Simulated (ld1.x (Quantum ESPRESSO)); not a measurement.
**Building the PAW potential for indium (PBE, fully relativistic).**

```
Element                 : In
Generator               : ld1.x (Quantum ESPRESSO) 7.5
Type                    : PAW
Functional              : PBE
Relativity              : fully relativistic
Frozen core             : [Kr] 4d10
Valence charge          : 3
Reference configuration : 5s2 5p1
Partial waves           : 5s (bound): rcut 1.85, rcutus 2.25 bohr; 5s channel at -0.3 Ry: rcut 1.85, rcutus 2.25 bohr; 5p (bound): rcut 2.50, rcutus 2.85 bohr; 5p channel at 1.5 Ry: rcut 2.50, rcutus 2.85 bohr
Local potential         : all-electron potential smoothed inside 2.40 bohr (lloc = -1)
Core correction         : Bessel-smoothed model core, default radius (core density twice the valence density)
Augmentation charge     : PSQ, radius 2.05 bohr
```

Open shells are filled in proportion to 2j + 1 (rel_dist='average').

All-electron outer shells of the reference configuration (PBE, scalar-relativistic, ld1.x):

```json
{"shell": "4p", "level (eV)": "-78.13", "outermost node (bohr)": "0.42", "outermost maximum (bohr)": "0.82"}
{"shell": "4d", "level (eV)": "-18.62", "outermost node (bohr)": "0.40", "outermost maximum (bohr)": "0.94"}
{"shell": "5s", "level (eV)": "-8.21", "outermost node (bohr)": "1.02", "outermost maximum (bohr)": "2.16"}
{"shell": "5p", "level (eV)": "-2.52", "outermost node (bohr)": "1.14", "outermost maximum (bohr)": "2.85"}
```

Problem. Tests: 5s2 5p0; 5s1 5p0; 5s2 5p0.5; 5s1 5p1; 5s0 5p3; 5s1 5p2; 5s2 5p1.3. Which has the largest error in its energy relative to the reference configuration, and how large is it?

Solution. 5s1 5p0, with -236 meV (all-electron minus pseudo) on +24.61 eV.

The ghost test of this file was not conclusive.

Run time: the run behind this took 3.6 s of wall time on one thread (processor not recorded).
